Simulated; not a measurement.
# Molecular dynamics, step by step

CH₃BrNO (SMILES [Br-].NC=O) (charge -1), closed shell, PBE0-D4/def2-SVPD. Settings (timestep in fs, temperature in K, friction in 1/fs; T counts 21 degrees of freedom, while the starting velocities carry no drift of the centre of mass, so T starts below the set value):

```yaml
hamiltonian: {xc: pbe0, dispersion: d4}
md: {n_steps: 60, timestep: 0.25, temperature: 1500, ensemble: nvt_langevin, seed: 903, friction: 0.01, initial_velocities: maxwell_boltzmann}
```

Start (the SMILES describes the start alone):

Br1  (-0.388, 0.138, -3.147)
N2  (-0.460, 0.197, 0.146)
C3  (0.556, -0.228, 0.892)
O4  (0.604, -0.241, 2.115)
H5  (-1.284, 0.545, 0.608)
H6  (-0.429, 0.175, -0.888)
H7  (1.400, -0.587, 0.274)
(Å)

```csv
step,time (fs),potential energy less the start (meV),kinetic energy (meV),T (K)
0,0.00,0.0,1163.3,1286
4,1.00,123.3,1113.8,1231
8,2.00,315.5,879.4,972
12,3.00,308.6,906.3,1002
16,4.00,154.9,1104.5,1221
20,5.00,117.6,1185.4,1310
24,6.00,255.0,1068.6,1181
28,7.00,401.6,912.1,1008
32,8.00,448.3,785.2,868
36,9.00,366.1,800.9,885
40,10.00,242.4,835.4,923
44,11.00,224.6,945.9,1045
48,12.00,302.4,764.1,845
52,13.00,354.0,799.0,883
56,14.00,345.2,820.0,906
60,15.00,289.7,875.5,968
```

Step 8, positions (Å) and forces (eV/Å):

```json
{"atom": "Br1", "x": "-0.398", "y": "0.146", "z": "-3.146", "Fx": "-0.007", "Fy": "-0.039", "Fz": "-0.070"}
{"atom": "N2", "x": "-0.449", "y": "0.174", "z": "0.138", "Fx": "1.857", "Fy": "-0.679", "Fz": "2.902"}
{"atom": "C3", "x": "0.574", "y": "-0.258", "z": "0.898", "Fx": "-2.783", "Fy": "1.199", "Fz": "0.469"}
{"atom": "O4", "x": "0.626", "y": "-0.234", "z": "2.108", "Fx": "-0.024", "Fy": "0.160", "Fz": "1.243"}
{"atom": "H5", "x": "-1.201", "y": "0.579", "z": "0.602", "Fx": "-1.655", "Fy": "0.798", "Fz": "0.749"}
{"atom": "H6", "x": "-0.448", "y": "0.066", "z": "-0.822", "Fx": "-0.029", "Fy": "-0.113", "Fz": "-3.297"}
{"atom": "H7", "x": "1.349", "y": "-0.633", "z": "0.342", "Fx": "2.641", "Fy": "-1.325", "Fz": "-1.996"}
```

Step 28, positions (Å) and forces (eV/Å):

| atom | x | y | z | Fx | Fy | Fz |
| --- | --- | --- | --- | --- | --- | --- |
| Br1 | -0.427 | 0.167 | -3.141 | -0.092 | -0.137 | 0.070 |
| N2 | -0.418 | 0.107 | 0.148 | -1.811 | 0.515 | -1.500 |
| C3 | 0.584 | -0.321 | 0.903 | 1.809 | -1.479 | -1.023 |
| O4 | 0.678 | -0.215 | 2.110 | 0.030 | 0.426 | 0.871 |
| H5 | -1.129 | 0.737 | 0.627 | 1.220 | -1.360 | -0.959 |
| H6 | -0.561 | -0.159 | -0.935 | 0.666 | 1.083 | 2.045 |
| H7 | 1.479 | -0.883 | 0.331 | -1.821 | 0.952 | 0.495 |

Step 32, positions (Å) and forces (eV/Å):

```
atom       x       y       z      Fx      Fy      Fz
 Br1  -0.433   0.172  -3.140  -0.103  -0.140   0.086
  N2  -0.411   0.098   0.151  -1.817   0.432  -1.883
  C3   0.586  -0.335   0.900   2.167  -1.667  -0.322
  O4   0.688  -0.211   2.114   0.018   0.350   0.140
  H5  -1.098   0.747   0.619   1.002  -1.227  -0.784
  H6  -0.576  -0.170  -0.935   0.796   1.077   2.121
  H7   1.483  -0.934   0.330  -2.062   1.174   0.642
```

Last step (60):

```
7
angstrom
Br -0.4672 0.1949 -3.1291
N -0.3831 0.0048 0.1504
C 0.6370 -0.4298 0.9044
O 0.7599 -0.1927 2.1394
H -1.0015 0.7743 0.5238
H -0.5185 -0.1115 -0.8708
H 1.2639 -1.0558 0.3675
```

The run took about 120 s on 4 CPU threads of an Arm Neoverse V1 (shared host).
